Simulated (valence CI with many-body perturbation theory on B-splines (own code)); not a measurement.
Level structure of Hs102+

Calculated by configuration interaction combined with many-body perturbation theory (CI+MBPT): four valence electrons over a frozen Dirac-Fock core [He], a basis of 11 s, 11 p, 10 d, 8 f, 5 g, 2 h functions for each j, with the one-electron correlation potential Σ1 (screened to all orders), the two-electron term Σ2, the three-electron term Σ3, Breit, model QED; selected single and double excitations, second order for the rest, scaled by the run's own slope (own B-spline code, finite nucleus).

No measured spectrum was set against this ion. As an estimate, large intervals hold to a few tenths of a per cent, small ones and those within an open d or f shell to about a per cent. Among the levels kept, up to 1400 cm⁻¹ of a level comes from second order outside the variational space, and about a tenth of that is noise between levels of different J, which matters for small intervals.

Levels 136 to 160 of 160, with energies above the lowest level, (2s^2 2p1/2^2) J=0. "Leading %" is the weight of the configuration and term that name the level; weights of strongly mixed levels are sums over their largest components and can fall short. In the jj column 3d3/2^4 stands for four electrons in 3d with j = 3/2.

```
No.  Configuration  Term  J  E (Ry)  Leading %    Second component                    Leading jj
136      2s.2p2.3d    3G  5  2988.2         66   34 % 2s.2p2.3d 5F  2s 2p1/2 2p3/2 3d5/2 (100 %)
137      2s2.2p.5s   3P°  0  2988.3        100                             2s^2 2p1/2 5s (100 %)
138      2s.2p2.3d    3P  2  2988.4         30   20 % 2s.2p2.3d 3F   2s 2p1/2 2p3/2 3d5/2 (96 %)
139      2s2.2p.5s   3P°  1  2988.4         67  33 % 2s2.2p.5s 1P°         2s^2 2p1/2 5s (100 %)
140      2s.2p2.3d    3F  3  2988.9         35   29 % 2s.2p2.3d 5P   2s 2p1/2 2p3/2 3d5/2 (90 %)
141      2s2.2p.5p    3D  1  2990.4         71   21 % 2s2.2p.5p 1P       2s^2 2p1/2 5p1/2 (95 %)
142         2p3.3p    3P  2  2991.0         20   14 % 2s.2p2.3d 1D    2p1/2^2 2p3/2 3p3/2 (61 %)
143      2s.2p2.3d    3D  1  2991.1         39   19 % 2s.2p2.3d 3P   2s 2p1/2 2p3/2 3d5/2 (91 %)
144      2s.2p2.3d    3F  4  2991.2         61   18 % 2s.2p2.3d 1G  2s 2p1/2 2p3/2 3d5/2 (100 %)
145      2s.2p2.3d    3D  3  2991.2         57   18 % 2s.2p2.3d 1F   2s 2p1/2 2p3/2 3d5/2 (97 %)
146      2s2.2p.5p    3P  0  2991.5         66   33 % 2s2.2p.5p 1S       2s^2 2p1/2 5p1/2 (99 %)
147      2s.2p2.3d    1D  2  2992.8         20   18 % 2s.2p2.3d 3P   2s 2p1/2 2p3/2 3d5/2 (66 %)
148      2s.2p2.3d    3P  0  2993.6         30   24 % 2s.2p2.3d 1S   2s 2p1/2 2p3/2 3d5/2 (55 %)
149      2s.2p2.3d    1P  1  2994.2         36   35 % 2s.2p2.3d 3D   2s 2p1/2 2p3/2 3d5/2 (96 %)
150         2p3.3p    1S  0  2996.4         18   17 % 2s.2p2.3d 1S    2p1/2^2 2p3/2 3p3/2 (55 %)
151         2p3.3d   3D°  2  2996.7         33     19 % 2p3.3d 3F°    2p1/2^2 2p3/2 3d3/2 (99 %)
152         2p3.3d   3F°  3  2997.4         27     22 % 2p3.3d 3G°    2p1/2^2 2p3/2 3d3/2 (99 %)
153         2p3.3d   3D°  1  2998.1         37     27 % 2p3.3d 3P°    2p1/2^2 2p3/2 3d3/2 (99 %)
154         2p3.3d   3P°  0  2999.3         66     22 % 2p3.3d 5D°    2p1/2^2 2p3/2 3d3/2 (99 %)
155      2s.2p2.3d    3F  4  3000.1         47   30 % 2s.2p2.3d 3G  2s 2p1/2 2p3/2 3d5/2 (100 %)
156      2s.2p2.3d    3D  3  3000.4         44   25 % 2s.2p2.3d 3F   2s 2p1/2 2p3/2 3d5/2 (99 %)
157      2s.2p2.3d    1F  3  3001.9         42   34 % 2s.2p2.3d 3F  2s 2p1/2 2p3/2 3d5/2 (100 %)
158      2s.2p2.3d    3P  1  3002.2         43   23 % 2s.2p2.3d 3S  2s 2p1/2 2p3/2 3d5/2 (100 %)
159      2s.2p2.3d    3P  2  3002.2         50   18 % 2s.2p2.3d 3D   2s 2p1/2 2p3/2 3d5/2 (99 %)
160      2s.2p2.3d    3D  2  3002.7         41   24 % 2s.2p2.3d 1D  2s 2p1/2 2p3/2 3d5/2 (100 %)
```

Cost: a run of the calculation behind this took 1.7 min of wall time on one thread of Arm Neoverse V2. The host was shared with other jobs, which can slow a run.
